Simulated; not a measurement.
Start from `BC(C=O)[SiH2]Cl` and change one atom or group to get `BC([SiH3])[SiH2]Cl`.

PBE0-D4/def2-TZVP geometries, multiplicity 1. Each molecule was computed in one conformer, which needn't be the lowest.

```
                                          property  `BC(C=O)[SiH2]Cl`
                HOMO energy (PBE0/def2-TZVPP) / eV              -7.71
             LUMO energy (ωB97M-V/def2-TZVPP) / eV              -0.22
size of the dipole moment (ωB97M-V/def2-TZVPP) / D               2.63
              HOMO–LUMO gap (PBE0/def2-TZVPP) / eV               5.57
               LUMO energy (B3LYP/def2-TZVPP) / eV              -2.33
           HOMO–LUMO gap (ωB97M-V/def2-TZVPP) / eV               9.87
```

Question: What does the change do to each property? (Estimate.)

Answer: Computed: 
```csv
property,`BC([SiH3])[SiH2]Cl`,shift
HOMO energy (PBE0/def2-TZVPP) / eV,-8.68,-0.97
LUMO energy (ωB97M-V/def2-TZVPP) / eV,0.38,0.60
size of the dipole moment (ωB97M-V/def2-TZVPP) / D,1.65,-0.98
HOMO–LUMO gap (PBE0/def2-TZVPP) / eV,7.16,1.59
LUMO energy (B3LYP/def2-TZVPP) / eV,-1.72,0.61
HOMO–LUMO gap (ωB97M-V/def2-TZVPP) / eV,11.28,1.41
```

With PBE0 the HOMO falls by 0.97 eV and the LUMO rises by 0.60 eV, so the gap widens by about 1.57 eV. PBE moves the HOMO by -1.21 eV and ωB97M-V by -0.81 eV. Dipoles are sizes alone; their direction can turn.

B3LYP here is the variant with VWN-RPA as its local correlation; programs differ in this.

Positive LUMOs are unbound, so they and the gaps depend on the basis.

Wall times of runs on species here (12 to 13 atoms): PBE0-D4/def2-TZVPP single point (2 runs), 5 to 6 s each; wB97M-V/def2-TZVPP single point (2 runs), 19 to 21 s each; PBE0-D4/def2-TZVP relaxation (2 runs), 72 s to 2.7 min each. They ran on 4 threads of Arm Neoverse V1. The hosts were shared, and the program was a development build.
